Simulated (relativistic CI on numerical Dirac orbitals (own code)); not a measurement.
# Radial parameters of Cn CIX

Calculated at this level of theory: Dirac-Coulomb-Breit CI, separate exchange-only KLI orbitals for each configuration, QED by a radiative potential, unscaled Slater integrals (own radial code, finite nucleus).

Slater integrals F^k, G^k are unscaled and averaged over j, outside the closed core 1s2; ζ comes from projecting the Hamiltonian with its Breit term on Σ l·s of the shell.

- 2s2p: G^1(2s,2p) = 2.6663e+06, ζ(2p) = 6.2327e+07 cm⁻¹; <r>(2s) = 0.03902, <r^2>(2s) = 0.001876, <r>(2p) = 0.03833, <r^2>(2p) = 0.001858 (bohr units).
- 2p²: F^2(2p,2p) = 2.3002e+06, ζ(2p) = 6.2344e+07 cm⁻¹; <r>(2p) = 0.03835, <r^2>(2p) = 0.00186 (bohr units).
- 2p3s: ζ(2p) = 6.2808e+07, G^1(2p,3s) = 294070 cm⁻¹; <r>(2p) = 0.03827, <r^2>(2p) = 0.001852, <r>(3s) = 0.09622, <r^2>(3s) = 0.01075 (bohr units).

Averages of the first 10 configurations, taken without configuration mixing, which lowers the lowest level and can move excited configurations by several eV; other configurations of the list can lie among them:

```csv
Configuration,Parity,States,Average energy above the lowest level (eV)
2s²,even,1,18.6
2s2p,odd,12,8038.8
2p²,even,15,16176.5
2p3s,odd,12,39801.2
2p3p,even,36,42187.2
2s3s,even,4,31698.0
2s3p,odd,12,34099.7
2s3d,even,20,35719.7
2s4s,even,4,42176.0
2s4p,odd,12,43161.5
```

The calculation behind this took 0.44 s on one thread (processor not recorded).
